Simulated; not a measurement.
Relaxation of a periodic cell of 33 atoms, C32Cl (surface graphene monolayer, adsorbate Cl), to a largest force component of 0.03 eV/Å in at most 60 steps.

The calculation used DFT PBEsol, scalar-relativistic, plane waves, PAW. Settings: cutoff 420 eV, k mesh 2x2x1, fermi-dirac smearing 0.05 eV, spin collinear.

```xyz
33
Lattice="9.8640 0.0000 0.0000 -4.9320 8.5425 0.0000 0.0000 0.0000 13.0000" Properties=species:S:1:pos:R:3:forces:R:3
C 0.000 0.000 1.000 2.69 -1.59 -2.14
C 1.233 0.712 1.000 -0.08 -0.22 -0.33
C -1.233 2.136 1.000 -0.11 2.86 -1.94
C 0.000 2.847 1.000 -0.37 -0.07 -0.21
C -2.466 4.271 1.000 0.13 0.05 0.05
C -1.233 4.983 1.000 -0.01 -0.04 0.01
C -3.699 6.407 1.000 0.05 0.14 0.05
C -2.466 7.119 1.000 0.03 -0.02 0.02
C 2.466 0.000 1.000 -0.11 -0.10 0.04
C 3.699 0.712 1.000 0.00 0.09 0.00
C 1.233 2.136 1.000 0.31 0.15 -0.04
C 2.466 2.847 1.000 -0.24 -0.13 0.00
C 0.000 4.271 1.000 -0.11 0.00 0.04
C 1.233 4.983 1.000 0.11 -0.06 0.00
C -1.233 6.407 1.000 -0.05 0.02 -0.02
C 0.000 7.119 1.000 0.04 0.03 0.01
C 4.932 0.000 1.000 0.02 -0.12 0.04
C 6.165 0.712 1.000 0.39 -0.29 -0.12
C 3.699 2.136 1.000 -0.03 -0.14 0.00
C 4.932 2.847 1.000 0.29 -0.17 0.00
C 2.466 4.271 1.000 -0.13 0.07 0.00
C 3.699 4.983 1.000 -0.01 0.28 0.00
C 1.233 6.407 1.000 -0.06 0.08 0.04
C 2.466 7.119 1.000 -0.11 0.40 -0.17
C 7.398 0.000 1.000 -2.42 -1.31 -1.83
C 8.631 0.712 1.000 -0.33 0.13 0.85
C 6.165 2.136 1.000 -0.37 0.21 0.01
C 7.398 2.847 1.000 0.45 -0.18 -0.14
C 4.932 4.271 1.000 0.10 0.09 0.00
C 6.165 4.983 1.000 -0.07 -0.04 0.00
C 3.699 6.407 1.000 0.03 -0.35 -0.02
C 4.932 7.119 1.000 0.13 0.23 -0.30
Cl 8.786 0.664 2.820 -0.15 0.02 6.09
```

Task: Where does it end, and by what steps?

Result: The forces met the threshold. Limits of this set-up: coarse k mesh, slab without dipole correction. After 9 steps the energy has fallen by 1.843 eV; Cl33 moved furthest, 0.83 Å. Parted: C26–Cl33 (1.83 → 2.56 Å).

```json
{"step": "0", "energy less start (eV)": "0.0000", "largest force component (eV/Å)": "6.092", "accepted": "yes"}
{"step": "1", "energy less start (eV)": "-1.1999", "largest force component (eV/Å)": "2.985", "accepted": "yes"}
{"step": "2", "energy less start (eV)": "-1.5972", "largest force component (eV/Å)": "0.929", "accepted": "yes"}
{"step": "3", "energy less start (eV)": "-1.7286", "largest force component (eV/Å)": "0.559", "accepted": "yes"}
{"step": "4", "energy less start (eV)": "-1.7752", "largest force component (eV/Å)": "0.302", "accepted": "yes"}
{"step": "5", "energy less start (eV)": "-1.8279", "largest force component (eV/Å)": "0.229", "accepted": "yes"}
{"step": "6", "energy less start (eV)": "-1.8302", "largest force component (eV/Å)": "0.194", "accepted": "yes"}
{"step": "7", "energy less start (eV)": "-1.8418", "largest force component (eV/Å)": "0.044", "accepted": "yes"}
{"step": "8", "energy less start (eV)": "-1.8424", "largest force component (eV/Å)": "0.038", "accepted": "yes"}
{"step": "9", "energy less start (eV)": "-1.8425", "largest force component (eV/Å)": "0.003", "accepted": "yes"}
```

```xyz
33
Lattice="9.8640 0.0000 0.0000 -4.9320 8.5425 0.0000 0.0000 0.0000 13.0000" Properties=species:S:1:pos:R:3
C 0.013 -0.006 1.002
C 1.238 0.708 0.976
C -1.228 2.143 1.002
C 0.003 2.848 0.976
C -2.461 4.269 0.962
C -1.228 4.981 0.962
C -3.695 6.406 0.962
C -2.462 7.118 0.962
C 2.470 -0.002 0.962
C 3.704 0.711 0.961
C 1.238 2.134 0.977
C 2.467 2.844 0.969
C 0.004 4.269 0.962
C 1.238 4.981 0.961
C -1.228 6.405 0.961
C 0.006 7.118 0.962
C 4.938 -0.002 0.962
C 6.169 0.708 0.976
C 3.704 2.131 0.967
C 4.941 2.844 0.969
C 2.468 4.271 0.967
C 3.704 4.987 0.969
C 1.238 6.406 0.962
C 2.468 7.118 0.976
C 7.395 -0.006 1.002
C 8.636 0.710 1.078
C 6.169 2.134 0.977
C 7.405 2.848 0.976
C 4.940 4.271 0.967
C 6.169 4.981 0.961
C 3.704 6.405 0.977
C 4.939 7.118 0.976
Cl 8.634 0.711 3.635
```

The run took 5.8 min on 4 threads of AMD EPYC 7R43 64-Core Processor (Zen 3), on a shared host, peak memory 2.8 GiB.
